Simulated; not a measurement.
Ligand exchange: GeH2(CH3)(GeH3) + SiHF3 → GeH2(GeH3)F + SiH(CH3)F2

Species: GeH2(CH3)(GeH3), singlet; SiHF3 `F[SiH](F)F`, singlet; GeH2(GeH3)F, singlet; SiH(CH3)F2, singlet. The partners trade CH3 for F: Ge–CH3 and Si–F bonds give way to Ge–F and Si–CH3.

Shapes, held fixed at every level: PBE0-D4/def2-TZVP. Programs: an electronic-structure code. The zero-point and thermal change to 298 K, harmonic and unscaled (PBE0-D4/def2-TZVP), is -1.7 kJ/mol.

(1) Estimate ΔH(298 K) of this reaction.

Results:

(1) The highest level, CCSD(T)/def2-TZVPP, gives ΔH(298 K) = +86.6 kJ/mol; the levels span +64.7 to +86.6. The column of differences is taken from that level and isn't an error. No measured value is set beside it here. Relativity is left out for Ge. Outer-core shells of Ge are correlated, in sets that cover them unevenly.

```json
{"level": "SPW92/def2-TZVPP", "kind": "LDA", "ΔH(298 K) (kJ/mol)": "+76.5", "less CCSD(T)/def2-TZVPP": "-10.1"}
{"level": "wB97M-V/def2-TZVPP", "kind": "range-separated hybrid", "ΔH(298 K) (kJ/mol)": "+75.2", "less CCSD(T)/def2-TZVPP": "-11.4"}
{"level": "wB97X-V/def2-TZVPP", "kind": "range-separated hybrid", "ΔH(298 K) (kJ/mol)": "+71.4", "less CCSD(T)/def2-TZVPP": "-15.2"}
{"level": "MP2/def2-SVP", "kind": "perturbation theory", "ΔH(298 K) (kJ/mol)": "+69.5", "less CCSD(T)/def2-TZVPP": "-17.1"}
{"level": "CCSD(T)/def2-SVP", "kind": "coupled cluster or CI", "ΔH(298 K) (kJ/mol)": "+65.3", "less CCSD(T)/def2-TZVPP": "-21.3"}
{"level": "CCSD/def2-SVP", "kind": "coupled cluster or CI", "ΔH(298 K) (kJ/mol)": "+64.7", "less CCSD(T)/def2-TZVPP": "-21.9"}
{"level": "CCSD/def2-TZVPP", "kind": "coupled cluster or CI", "ΔH(298 K) (kJ/mol)": "+86.4", "less CCSD(T)/def2-TZVPP": "-0.2"}
{"level": "CCSD(T)/def2-TZVPP", "kind": "coupled cluster or CI", "ΔH(298 K) (kJ/mol)": "+86.6", "less CCSD(T)/def2-TZVPP": "0.0"}
```

Time and hardware: 19 timed runs behind this (inputs of 5 to 11 atoms) took 0.7 s to 3.4 min of wall time each (median 10 s), on 2 to 4 threads of AMD EPYC 7R13 or Arm Neoverse V2 (where recorded), plus one NVIDIA H100 GPU for one of the runs. Of these: CCSD(T)/def2-SVP single point (3 runs, 8 to 11 atoms), 3.3 to 10 s each on 2 to 4 threads; PBE0-D4/def2-TZVP vibrational analysis (4 runs, 5 to 11 atoms), 37 s to 2.5 min each on 2 to 4 threads. The times give a sense of scale, and aren't a controlled comparison. Some hosts and some GPUs were shared with other jobs. The program was a development build.
